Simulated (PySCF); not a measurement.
CH₉NOSi₃, SMILES [SiH3][C@H]1N[SiH2]O[SiH2]1. Atoms are numbered in the order given.

```xyz
15

Si     2.3337     0.7422    -0.1737
C      0.6068     0.4898     0.5544
N     -0.4067     1.1424    -0.2786
Si    -1.9312     0.3349    -0.4907
O     -1.4887    -1.2032    -0.0014
Si     0.0818    -1.3475     0.5646
H      2.6152     2.2077    -0.2998
H      2.4151     0.1242    -1.5308
H      3.3713     0.1287     0.7141
H      0.6083     0.8485     1.6058
H     -0.2428     2.1188    -0.4970
H     -3.0495     0.8119     0.3801
H     -2.3914     0.3722    -1.9085
H      0.1171    -1.9447     1.9296
H      0.8923    -2.1914    -0.3623
```
Charge 0, spin multiplicity 1.

The structure is a stationary point at PBE0-D3(BJ)/def2-SVP. The structure was generated by enumeration; whether it is a known compound was not checked. Other conformers were not sampled.

Two levels are set side by side: PBE/pcSseg-1 (PySCF) and HF/pcSseg-1 (PySCF). GIAO shifts against H2O (¹⁷O), NH3 (¹⁵N), TMS (²⁹Si), TMS (¹H), TMS (¹³C) at the same level; non-relativistic, no solvent, atoms listed together averaged. Differences are taken from unrounded values.

```
quantity                    HF    PBE  PBE minus HF
-----------------------  -----  -----  ------------
δ(²⁹Si) of Si1 (ppm)     -53.2  -66.9         -13.7
δ(¹³C) of C2 (ppm)        14.2   24.9          10.7
δ(¹⁵N) of N3 (ppm)         3.8   32.0          28.2
δ(²⁹Si) of Si4 (ppm)     -24.0  -12.5          11.5
δ(¹⁷O) of O5 (ppm)        11.1   43.4          32.3
δ(²⁹Si) of Si6 (ppm)      -9.8    0.5          10.4
δ(¹H) of H10 (ppm)        1.93   2.85          0.92
δ(¹H) of H11 (ppm)        0.08   0.30          0.22
δ(¹H) of H12, H13 (ppm)   4.86   5.82          0.96
```

Rough cost on one machine, each run with all the roots and properties that it gave: HF against PBE within a factor of 2.
